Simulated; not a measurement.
Reactions of `CBSCN`.

Computed with an electronic-structure code on PBE0-D4/def2-TZVP structures; ΔE is electronic, products minus reactants. CBS: MP2 limit from def2 TZ/QZ plus the TZ coupled-cluster correction, frozen cores. This one scheme is used for every species. DFT in def2-TZVPP. def2 core potentials past Kr. For Ge, Sb outer-core shells are correlated without core-valence functions, which leaves a few kJ/mol of doubt a bond. Scalar relativity is left out up to krypton. One conformer a species, not always the lowest.

| reaction | PBE-D4 (kcal/mol) | MP2/CBS(def2) (kcal/mol) |
| --- | --- | --- |
| `CBSCN` + `C[S][GeH3]` → `CB[S][GeH3]` + `CSCN` | 0.3 | -0.6 |
| `CBSCN` + `[SH][SbH2]` → `C[BH][SbH2]` + `NCSS` | 37.0 | 38.2 |
| `CBSCN` + `C[SiH2]SP` → `CBS[SiH2]C` + `NCSP` | 0.9 | 0.4 |
| `CBSCN` + `O[SiH](Cl)CF` → `CB[SiH](O)Cl` + `NCSCF` | 36.7 | 38.8 |
| `CBSCN` + `[SiH3]S` → `NCS[SiH3]` + `CBS` | 5.3 | 4.4 |
| `CBSCN` + H₂S → `CBS` + `NCS` | 5.6 | 4.8 |
| `CBSCN` + `[BH2][AlH2]` → `C[BH][AlH2]` + `BSCN` | 3.3 | 3.5 |
| `CBSCN` + `[CH3][ZnH]` → `C[BH][ZnH]` + `CSCN` | 40.1 | 42.1 |
| `CBSCN` + `O=C(O)O` → `CBOC(=O)O` + `NCS` | 3.8 | 1.2 |

Question: Give the CCSD(T)/CBS values in the same order. (Best estimate.)

Answer: The calculation gave: -0.4, 37.7, 0.7, 37.3, 4.4, 4.6, 3.4, 40.0, -0.2 kcal/mol.

Largest T1 diagnostic: 0.014, for `CBOC(=O)O`.

Wall times of runs on species here (3 to 14 atoms): PBE-D4/def2-TZVPP single point (25 runs), 0.2 to 3.8 s each; CCSD(T)/def2-TZVPP single point (23 runs), 0.3 s to 12 min each. They ran on 2 to 4 threads of various AMD EPYC, Arm Neoverse and Intel Xeon processors (where recorded). Some hosts were shared, and the program was a development build.
